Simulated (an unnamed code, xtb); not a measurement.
PBE-D3(BJ) against CCSD(T) for BH2Cl, multiplicity 1. Each level is taken at its own relaxed geometries (xtb for GFN2-xTB; the unnamed code for the rest; where no basis is named, def2-TZVP; correlated levels with the program's default frozen cores; DFT functionals carry a dispersion term only where D3 is named; B3LYP without a tag has the VWN-RPA local term).

The structure compared is the lowest at CCSD(T) among those that both levels reach and that pass the checks made (modes over 15 cm⁻¹, clear bonding, no singlet with degenerate open orbitals and, where defined, T1 under 0.022 for singlets or 0.03 for open shells and <S²> within 0.1 of the pure value). Its geometry at PBE-D3(BJ):

```xyz
4

B      0.0595     0.0000    -0.1427
Cl    -0.6107     0.0000     1.4645
H     -0.6999     0.0000    -1.0677
H      1.2511     0.0000    -0.2543
```
Charge 0, spin multiplicity 1.

| quantity | GFN2-xTB | B3LYP/6-31G* | HF/6-31G* | PBE-D3(BJ) | PBE0-D3(BJ) | MP2 | CCSD(T) |
|---|---|---|---|---|---|---|---|
| mean B–H bond (Å) | 1.172 | 1.189 | 1.181 | 1.197 | 1.190 | 1.186 | ? |
| mean Cl–B bond (Å) | 1.674 | 1.752 | 1.754 | 1.741 | 1.733 | 1.737 | ? |
| highest mode (cm⁻¹) | 2649 | 2771 | 2885 | 2665 | 2727 | 2785 | ? |
| harmonic zero-point energy (kcal/mol) | 12.78 | 13.42 | 14.09 | 12.90 | 13.24 | 13.54 | ? |

Question: Estimate the withheld CCSD(T) values from the levels shown.

Answer: 
- mean B–H bond (Å), CCSD(T): 1.189
- mean Cl–B bond (Å), CCSD(T): 1.743
- highest mode (cm⁻¹), CCSD(T): 2744
- harmonic zero-point energy (kcal/mol), CCSD(T): 13.36

PBE-D3(BJ) − CCSD(T): mean B–H bond (Å) +0.007; mean Cl–B bond (Å) -0.001; highest mode (cm⁻¹) -79; harmonic zero-point energy (kcal/mol) -0.46.

The ab initio and DFT runs are restricted. Only some starts were tried; other isomers or loose complexes may lie lower. Modes are matched by rank, not by symmetry. 

CCSD(T) is a level with limits of its own, so these are differences from it and not errors. Differences are taken before rounding.
Bonds are judged by distance (1.2 times the sum of covalent radii, 1.32 for bridging hydrogen, 1.5 where pieces are held stiffly; atoms across a flat four-ring of two O, N, S or halogen bridges, and doubly bridged s-block atoms, are not joined).
